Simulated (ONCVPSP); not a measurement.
Pseudopotentials across the periodic table

Generated with ld1.x 7.5 (TM, RRKJ, ultrasoft, PAW), atompaw 4.2 or ONCVPSP 4.0.1. The cutoff is in Ry: for ld1.x and atompaw files where the sum of valence levels is converged to 10 mRy in a Bessel basis, for ONCV files where the hardest occupied wave has 1 mHa per electron of residual kinetic energy. The error is the largest all-electron minus pseudo excitation energy over each file’s own four to seven test configurations (ionisations up to +4, promotions, holes and added fractions of an electron), all of which were solved. The labels leave out finer settings (local radius, basis sizes, second energies), which also bear on the numbers. Spin-polarised tests are not counted. The rows are a selection from randomly drawn settings: files with unsolved tests, undetermined cutoffs or missed reference levels are left out.

A true bound ghost makes a file unfit for plane-wave use even where its test errors are small: the radial tests pick states by their node count and pass the ghost by.

| element | potential | cutoff (Ry) | largest error (meV) | bound ghosts |
| --- | --- | --- | --- | --- |
| C | ONCV, PBEsol, scalar-relativistic, rc 0.58/2.50/1.96 (spd), local smoothed, core correction no, reference 1s2 2s2 2p1, qcut 21/5.2/5.6, projectors 2/3/2 | 339 | +596 | none |
| Sc | ONCV, PBEsol, fully relativistic, rc 1.75/1.60/1.95 (spd), local smoothed, core correction yes, reference 3s2 3p6 3d1 4s1, qcut 7.7/8.1/8, projectors 2/2/2 | 45 | +101 | none |
| Ru | ONCV, PBEsol, fully relativistic, rc 3.00/2.70/1.50 (spd), local smoothed, core correction no, reference 4d7 5s1, qcut 1.9/3.3/7.3, projectors 3/1/2 | 47 | -138 | p3/2, p1/2 |
| I | ONCV, PBE, scalar-relativistic, rc 1.40/1.35/0.95 (spd), local smoothed, core correction no, reference 4s2 4p6 4d10 5s1.75 5p5.25, qcut 10.3/11.4/11.1, projectors 2/2/2 | 108 | -5.1 | s |
| Rn | ONCV, LDA (Perdew-Wang 92), scalar-relativistic, rc 1.30/1.35/1.25 (spd), local smoothed, core correction yes, reference 5s2 5p6 5d10 6s2 6p4, qcut 7.6/10.7/13.5, projectors 2/2/2 | 115 | -28 | s |

(1) Fill in the row for Ni: ONCV, BLYP, scalar-relativistic, rc 1.00/1.05/1.25 (spd), local smoothed, core correction no, reference 3s2 3p6 3d9 4s1, qcut 10.4/10.8/11.9, projectors 2/1/2.

(2) Fill in the row for Fm: ONCV, PBE, scalar-relativistic, rc 1.80/2.55/2.20/1.60 (spdf), local f, core correction no, reference 5f12 6s2 6p6 7s1.5, qcut 5.8/5.5/4.5/10.4, projectors 2/2/2/0.

(3) Fill in the row for Sr: ONCV, LDA (Perdew-Zunger), scalar-relativistic, rc 2.25/2.75/3.00 (spd), local smoothed, core correction yes, reference 4s2 4p6 5s1.75 5p0.25, qcut 6.4/4.9/3.7, projectors 2/2/2.

Results:

(1) cutoff 113 Ry, largest error +12 meV, bound ghosts: none.

(2) cutoff 91 Ry, largest error -11 meV, bound ghosts: s.

(3) cutoff 23 Ry, largest error -2.3 meV, bound ghosts: none.

Run times: 8 timed runs behind this needed 4.4 to 7.5 s of wall time each (median 5.8 s), on one thread (processor not recorded). Launch command of the longest: `oncvpspr.x < Sc.dat > Sc.out`.
